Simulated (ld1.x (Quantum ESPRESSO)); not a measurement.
# Configuration tests for mendelevium (Md) (TM)

| Property | Result |
| --- | --- |
| Element | mendelevium (Md) |
| Generator | ld1.x (Quantum ESPRESSO) 7.5 |
| Type | norm-conserving Troullier–Martins (Kleinman–Bylander form) |
| Functional | BLYP |
| Relativity | scalar-relativistic |
| Frozen core | [Xe] 4f14 5d10 |
| Valence charge | 23 |
| Reference configuration | 5f13 6s2 6p6 6d0 7s2 7p0 |
| Partial waves | 6p (bound): rc 2.30 bohr; 6d (bound, empty): rc 4.20 bohr; 5f (bound): rc 1.45 bohr; 6s (bound): rc 1.75 bohr |
| Local potential | the s channel |
| Core correction | a·sin(br)/r model core inside 1.35 bohr |

Occupied shells without a wave of their own: 7s. They enter only through the test configuration that unscreens the potential, and ld1.x also counts them in the model core charge.

Energies are relative to the spin-unpolarised reference configuration 5f13 6s2 6p6 6d0 7s2 7p0; without spin polarisation the order of configurations can differ from experiment. The frozen-core shift is the all-electron ΔE with the core orbitals held at their reference shape minus the fully relaxed ΔE.

ld1.x takes every shell without a wave as core, so the model core holds the 7s electrons as well and exchange and correlation see them twice. This cancels in the reference configuration, but the file is broken for other ones, and its errors say nothing about a proper core correction.

```csv
valence configuration,charge,ΔE all-electron (eV),error AE − PS (meV),frozen-core shift (meV)
5f13 6s2 6p6 6d0 7s1 7p0,+1,6.816,-907,+6.1
5f13 6s2 6p6 6d0 7s0 7p0,+2,19.756,-2482,+16
5f12 6s2 6p6 6d0 7s0 7p0,+3,47.522,-3680,-28
5f12 6s2 6p6 6d1 7s2 7p0,0,6.882,+70,-44
5f12 6s2 6p6 6d1 7s1 7p0,+1,14.572,-1074,-39
5f13 6s2 6p6 6d0 7s0 7p2,0,7.539,-1574,+6.9
5f13 6s1 6p6 6d0 7s2 7p0,+1,67.729,-31,+96
```

Levels in the configuration 5f13 6s2 6p6 6d0 7s0 7p0:

```json
{"level": "5f", "all-electron (eV)": "-20.160", "pseudo (eV)": "-21.408"}
{"level": "6s", "all-electron (eV)": "-76.928", "pseudo (eV)": "-78.120"}
{"level": "6p", "all-electron (eV)": "-40.075", "pseudo (eV)": "-41.180"}
```

These tests converged, but a pseudo level misses the all-electron one widely, so the file describes the atom poorly there or has found another state: 5f12 6s2 6p6 6d0 7s0 7p0: empty 7s by 2.7 eV. ld1.x printed “convergence not achieved” for 7 of the counted tests; their residual had stalled under 1e-8, short of the target of 1e-14. A variational frozen-core shift is positive and of second order in the change. This column holds negative values, so the frozen-core run of ld1.x carries numerical noise or an error of first order here, and the column gives no more than the rough size of the effect.

The potential misses its own reference levels by up to 0.6 eV.

Cost: the calculation behind this needed 6.9 s of wall time on one thread (processor not recorded).
